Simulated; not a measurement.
Reactions of CH4AlNO2 (`[NH2][Al]([OH])[CH]=O`).

Computed with an electronic-structure code on PBE0-D4/def2-TZVP structures; ΔE is electronic, products minus reactants. CCSD(T)/CBS adds triple-zeta CCSD(T) − MP2 to the extrapolated MP2 energy (def2 sets, frozen cores). This one scheme is used for every species. DFT in def2-TZVPP. For Br outer-core shells are correlated without core-valence functions, which leaves a few kJ/mol of doubt a bond. Scalar relativity is left out up to krypton. One conformer a species, not always the lowest.

| reaction | CCSD(T)/CBS(def2) (eV) |
| --- | --- |
| `[NH2][Al]([OH])[CH]=O` + H₂ → `O=[CH][AlH][OH]` + NH₃ | ? |
| `[NH2][Al]([OH])[CH]=O` + `NCS` → `NC(S)C=O` + `[NH2][AlH][OH]` | -0.20 |
| `[NH2][Al]([OH])[CH]=O` + H₂ → `[NH2][AlH][OH]` + `C=O` | -0.36 |
| `[NH2][Al]([OH])[CH]=O` + CH₃NH₂ → `C[NH][Al]([NH2])[OH]` + `C=O` | -0.97 |
| `[NH2][Al]([OH])[CH]=O` + H₂ → `[NH2][AlH][CH]=O` + H₂O | ? |
| `[NH2][Al]([OH])[CH]=O` + H–F → `[NH2][Al]([OH])[F]` + `C=O` | ? |
| `[NH2][Al]([OH])[CH]=O` + SiH₄ → `O=[CH][Al]([OH])[SiH3]` + NH₃ | 0.92 |
| `[NH2][Al]([OH])[CH]=O` + `BS` → `BSC=O` + `[NH2][AlH][OH]` | -0.14 |
| `[NH2][Al]([OH])[CH]=O` + CH₄ → `[CH3][Al]([NH2])[CH]=O` + H₂O | 1.44 |
| `[NH2][Al]([OH])[CH]=O` + HBr → `[NH2][Al]([OH])[Br]` + `C=O` | -1.84 |

**Question.** Fill in the missing values. (An estimate is asked.)

**Answer.** The program gave: `[NH2][Al]([OH])[CH]=O` + H₂ → `O=[CH][AlH][OH]` + NH₃: +0.80 eV; `[NH2][Al]([OH])[CH]=O` + H₂ → `[NH2][AlH][CH]=O` + H₂O: +1.21 eV; `[NH2][Al]([OH])[CH]=O` + H–F → `[NH2][Al]([OH])[F]` + `C=O`: -2.03 eV.

Largest T1 diagnostic: 0.018, for `BSC=O`.

Wall times of runs on species here (2 to 12 atoms): PBE0-D4/def2-TZVPP single point (22 runs), 0.05 to 4 s each; PBE0-D4/def2-TZVP relaxation (22 runs), 0.15 s to 1.7 min each; CCSD(T)/def2-TZVPP single point (22 runs), 0.1 s to 3.7 min each; PBE0-D4/def2-TZVP vibrational analysis (19 runs), 0.15 s to 3 min each. They ran on 2 to 4 threads of various AMD EPYC, Arm Neoverse and Intel Xeon processors (where recorded). Some hosts were shared, and the program was a development build.
